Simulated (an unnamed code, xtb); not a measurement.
# Relative energy of two isomers of C4HFN2O

Structure X is `N#Cc1cnc(F)o1`, a singlet and structure Y is `N#Cc1ocnc1F`, a singlet. Both are isolated molecules in the gas phase, relaxed with r2SCAN-D4/def2-SVP.

Energies in hartree; the thermal terms are from GFN2-xTB frequencies at re-optimised GFN2-xTB minima (ideal gas, soft modes damped towards free rotors, one conformer each, 298.15 K, 1 atm) and include the zero-point energy:

|  | X | Y |
| --- | --- | --- |
| E, CCSD(T)/def2-SVP | −436.099497 | −436.096185 |
| E, MP2/def2-SVP | −436.038059 | −436.034700 |
| E, MP2/def2-TZVPP | −436.837117 | −436.833932 |
| zero-point energy | 0.047867 | 0.047844 |
| H(298 K) − E | 0.054917 | 0.054897 |
| G(298 K) − E | 0.017267 | 0.017187 |

Q: Correct the CCSD(T) difference for the basis set by the MP2 change, then work out ΔE, ΔE₀, ΔH and ΔG for X → Y in kJ/mol (1 Eh = 2625.50 kJ/mol) and the equilibrium ratio [Y]/[X].

A: 1. Differences Y − X: CCSD(T) +0.003312, MP2 in the small set +0.003359, MP2 in the large set +0.003185 Eh.
2. ΔE = +0.003312 + (+0.003185 − (+0.003359)) = +0.003138 Eh = +8.24 kJ/mol.
3. ΔE₀ = ΔE + ΔZPE = +0.003138 + (−0.000023) Eh = +8.18 kJ/mol.
4. ΔH = ΔE + (−0.000020) Eh = +8.19 kJ/mol.
5. ΔG = ΔE + (−0.000080) Eh = +8.03 kJ/mol, so ΔS = (ΔH − ΔG)/T = +0.5 J/(mol K).
6. kT = 0.9442 mEh, so K = [Y]/[X] = exp(−ΔG/kT) = exp(−3.24) ≈ 0.039.

Structure X is favoured at this temperature. An error of 4 kJ/mol in ΔG would change K by a factor of 5. Mirror images and further conformers aren't counted.

As drawn, both hold the same kinds of bond in the same numbers.

Other levels gave ΔE = +9.1 (GFN2-xTB); +10.1 (HF/STO-3G, GFN2-xTB geometries); +6.0 (r2SCAN-D4/def2-SVP//GFN2-xTB); +6.4 (r2SCAN-D4/def2-SVP); +14.4 (HF/def2-SVP); +8.8 (MP2/def2-SVP); +8.7 (CCSD(T)/def2-SVP) kJ/mol. The correlated steps freeze 8 core orbitals. Programs: unnamed code, xtb 6.7.1.

Wall-clock times with 9 atoms in the input: unnamed code (10 runs), 0.22 to 42 s each. They ran on 2 threads of AMD EPYC 7R13 (Zen 3). The times give a sense of scale. The hosts were shared with other jobs. The unnamed code was a development build.
